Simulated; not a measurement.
Th, 90 electrons, occupied as [Rn] 6d2 7s2 (the NIST ground configuration).

All-electron calculation, scalar-relativistic Kohn-Sham, B86b exchange with PBE correlation, spin-polarised, spherical densities, finite nucleus; open shells are filled with parallel spins first (spin-orbit coupling, left out, can overturn this in heavy ions); Fermi nuclear charge, rms radius 5.7848 fm. Program: a radial shooting solver on a logarithmic mesh with Libxc functionals.

Energy parts (eV):
part                       energy
total                  -719337.21
kinetic                 837550.04
electron-nucleus      -1813188.68
Hartree                 268681.02
exchange-correlation    -12379.59

Orbitals (lengths in bohr, moments of r in powers of bohr; r(90%) holds 90 % of the orbital's charge):
| orbital | occ. | eigenvalue (eV) | <r> | r(90%) |
|---|---|---|---|---|
| 1s up | 1 | -109918.2 | 0.01410 | 0.0261 |
| 1s down | 1 | -109918.2 | 0.01410 | 0.0261 |
| 2s up | 1 | -20385.12 | 0.05923 | 0.0924 |
| 2s down | 1 | -20385.09 | 0.05923 | 0.0924 |
| 2p up | 3 | -17071.62 | 0.05486 | 0.0897 |
| 2p down | 3 | -17071.60 | 0.05486 | 0.0897 |
| 3s up | 1 | -5109.550 | 0.1528 | 0.224 |
| 3s down | 1 | -5109.540 | 0.1528 | 0.224 |
| 3p up | 3 | -4183.775 | 0.1565 | 0.234 |
| 3p down | 3 | -4183.764 | 0.1565 | 0.234 |
| 3d up | 5 | -3350.320 | 0.1422 | 0.220 |
| 3d down | 5 | -3350.301 | 0.1422 | 0.220 |
| 4s up | 1 | -1284.651 | 0.3318 | 0.474 |
| 4s down | 1 | -1284.628 | 0.3318 | 0.474 |
| 4p up | 3 | -981.7685 | 0.3564 | 0.515 |
| 4p down | 3 | -981.7479 | 0.3564 | 0.515 |
| 4d up | 5 | -666.6924 | 0.3706 | 0.549 |
| 4d down | 5 | -666.6674 | 0.3706 | 0.549 |
| 4f up | 7 | -329.3938 | 0.3702 | 0.576 |
| 4f down | 7 | -329.3664 | 0.3702 | 0.576 |
| 5s up | 1 | -282.8509 | 0.6976 | 0.985 |
| 5s down | 1 | -282.7685 | 0.6976 | 0.985 |
| 5p up | 3 | -190.5598 | 0.7847 | 1.12 |
| 5p down | 3 | -190.4846 | 0.7848 | 1.12 |
| 5d up | 5 | -90.8662 | 0.9287 | 1.35 |
| 5d down | 5 | -90.7997 | 0.9284 | 1.35 |
| 6s up | 1 | -45.8950 | 1.539 | 2.18 |
| 6s down | 1 | -45.5400 | 1.531 | 2.17 |
| 6p up | 3 | -23.5747 | 1.885 | 2.71 |
| 6p down | 3 | -22.9105 | 1.871 | 2.69 |
| 6d up | 2 | -3.4652 | 3.107 | 4.80 |
| 6d down | 0 | -2.5636 | 3.212 | 5.05 |
| 7s up | 1 | -4.7091 | 4.008 | 5.82 |
| 7s down | 1 | -3.9829 | 4.144 | 6.06 |

The highest occupied level is 6d up at -3.465 eV. The electron density at the nucleus is 5.73e+06 e/bohr^3 (large components only). The density falls to 0.001 e/bohr^3 at r = 5.45 bohr. Summed over all electrons, <r^2> = 109.7 bohr^2, which gives a Langevin (diamagnetic) susceptibility term of -86.9 x 10^-6 cm^3/mol. For comparison, the ionisation energy in NIST's Atomic Spectra Database is 6.307 eV (measured). In exact Kohn-Sham theory the highest level is minus the ionisation energy, but local and semilocal functionals leave it too shallow, through self-interaction and a potential that decays too fast; potentials with the right tail come closer.

The run behind this took 0.33 s of wall time on one thread (processor not recorded).
